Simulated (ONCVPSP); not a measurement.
osmium (Os): excitation energies, all-electron against ONCV

| Item | Value |
| --- | --- |
| Element | Os |
| Generator | ONCVPSP 4.0.1 |
| Type | optimised norm-conserving Vanderbilt (ONCV) |
| Functional | PBE |
| Relativity | scalar-relativistic |
| Frozen core | [Kr] 4d10 4f14 5s2 |
| Valence charge | 14 |
| Reference configuration | 5p6 5d6 6s2 |
| Partial waves | 6s: rc 2.10 bohr, ncon 4, nbas 7, qcut 3.4 1/bohr, 2 projectors, debl 3.2 Ha; 5p: rc 1.40 bohr, ncon 4, nbas 8, qcut 11.3 1/bohr, 3 projectors, debl 2 Ha; 5d: rc 1.65 bohr, ncon 5, nbas 8, qcut 6.5 1/bohr, 2 projectors, debl 2.7 Ha |
| Local potential | polynomial inside 1.15 bohr (lpopt 4, dvloc0 6 Ha) |
| Core correction | Teter function, fcfact 3.5, rcfact 1.65 |

Energies are relative to the spin-unpolarised reference configuration 5p6 5d6 6s2; without spin polarisation the order of configurations can differ from experiment. Not all tests gave a result: 1 of 4 tests not solved or not reliable.

```json
{"valence configuration": "5p6 5d6 6s1", "charge": "+1", "ΔE all-electron (eV)": "9.577", "error AE − PS (meV)": "-13"}
{"valence configuration": "5p6 5d6 6s0", "charge": "+2", "ΔE all-electron (eV)": "26.492", "error AE − PS (meV)": "-60"}
{"valence configuration": "5p6 5d6 6s0 6p1", "charge": "+1", "ΔE all-electron (eV)": "15.722", "error AE − PS (meV)": "-46"}
```

Note: ghosts flagged at negative energy: s at -51.8 eV; no localised positive-energy state flagged. A true bound ghost makes a file unfit for plane-wave use.

Timing: the ONCVPSP run behind this took 4.5 s (wall time) on one thread (processor not recorded).
